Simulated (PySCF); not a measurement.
This PySCF input asks for the NMR shieldings of `CC(C)[AsH]CC#N`, C5H10AsN; the geometry comes from GFN2-xTB.

```python
import basis_set_exchange as bse
import numpy as np
from pyscf import gto, dft
from pyscf.prop import nmr

atoms = """
C    -1.806414    1.364171    0.199944
C    -0.791308    0.244026    0.005050
C    -1.441562   -1.117208    0.220186
As    0.738546    0.495754    1.287191
C     2.007817   -0.752470    0.354703
C     3.347007   -0.323707    0.604985
N     4.406788    0.055374    0.814108
H    -2.212324    1.334588    1.211550
H    -1.338640    2.337939    0.047200
H    -2.632409    1.264289   -0.503926
H    -0.401237    0.295689   -1.019400
H    -0.726944   -1.923926    0.048458
H    -2.281094   -1.258515   -0.460145
H    -1.814558   -1.199855    1.241904
H     1.253382    1.710740    0.560662
H     1.815501   -0.751190   -0.721662
H     1.870452   -1.763669    0.748744
"""
names = dict.fromkeys(["C", "As", "N", "H"], "pcSseg-1")
basis = {el: gto.basis.parse(bse.get_basis(n, elements=[el], fmt="nwchem")) for el, n in names.items()}
mol = gto.M(atom=atoms, basis=basis, charge=0, verbose=0)
mf = dft.RKS(mol, xc="PBE0")
mf.grids.level = 2
mf.grids.alignment = dft.numint.BLKSIZE   # the property module wants whole blocks of grid points
mf.conv_tol = 1e-9
mf.kernel()

calc = nmr.RKS(mf)   # GIAO
C = mf.mo_coeff
Co = C[:, mf.mo_occ > 0]
resp = mf.gen_response(singlet=True, hermi=2)
def vind(x):   # induced exchange potential for any number of trial vectors
    d = np.einsum("pi,xij,qj->xpq", C, 2 * x.reshape(-1, C.shape[1], Co.shape[1]), Co, optimize=True)
    return np.einsum("xpq,pi,qj->xij", resp(d - d.transpose(0, 2, 1)), C, Co, optimize=True).ravel()
mo1, _ = nmr.rhf.solve_mo1(calc, with_cphf=vind)
sigma = calc.kernel(mo1)
for i, s in enumerate(sigma):   # ppm
    w = np.linalg.eigvalsh((s + s.T) / 2)
    print("%2d %-2s iso %8.1f  s11 %8.1f  s22 %8.1f  s33 %8.1f" % (i, mol.atom_pure_symbol(i), w.mean(), *w))
```

Q: Give the expected output.

A: 
```
 0 C  iso    163.0  s11    146.8  s22    154.6  s33    187.7
 1 C  iso    149.7  s11    131.0  s22    151.7  s33    166.5
 2 C  iso    163.8  s11    150.1  s22    155.6  s33    185.6
 3 As iso   1455.2  s11   1325.7  s22   1461.7  s33   1578.0
 4 C  iso    179.0  s11    163.1  s22    181.7  s33    192.2
 5 C  iso     64.9  s11    -55.4  s22    -46.3  s33    296.3
 6 N  iso    -34.7  s11   -204.5  s22   -186.3  s33    286.8
 7 H  iso     30.6  s11     26.7  s22     28.9  s33     36.3
 8 H  iso     30.3  s11     24.8  s22     28.9  s33     37.1
 9 H  iso     30.3  s11     25.8  s22     27.1  s33     37.9
10 H  iso     29.4  s11     25.7  s22     28.3  s33     34.2
11 H  iso     30.5  s11     24.6  s22     30.6  s33     36.5
12 H  iso     30.4  s11     25.9  s22     27.2  s33     37.9
13 H  iso     30.7  s11     27.0  s22     28.9  s33     36.2
14 H  iso     27.8  s11     20.7  s22     25.0  s33     37.6
15 H  iso     29.4  s11     23.4  s22     29.6  s33     35.2
16 H  iso     29.5  s11     23.7  s22     29.0  s33     35.9
```

These numbers come from an equivalent density-fitted implementation of the same equations, which agrees with the script to about 0.01 ppm for H and up to a few tenths of a ppm for heavy atoms, so last digits may differ.

Relativistic effects, spin–orbit coupling among them, are left out; they matter for As and for the light atoms bonded to it.

Size and cost of the density-fitted run: 193 basis functions, 44 s wall time on 1 thread of an Arm Neoverse V1, shared host; peak memory 0.99 GiB.
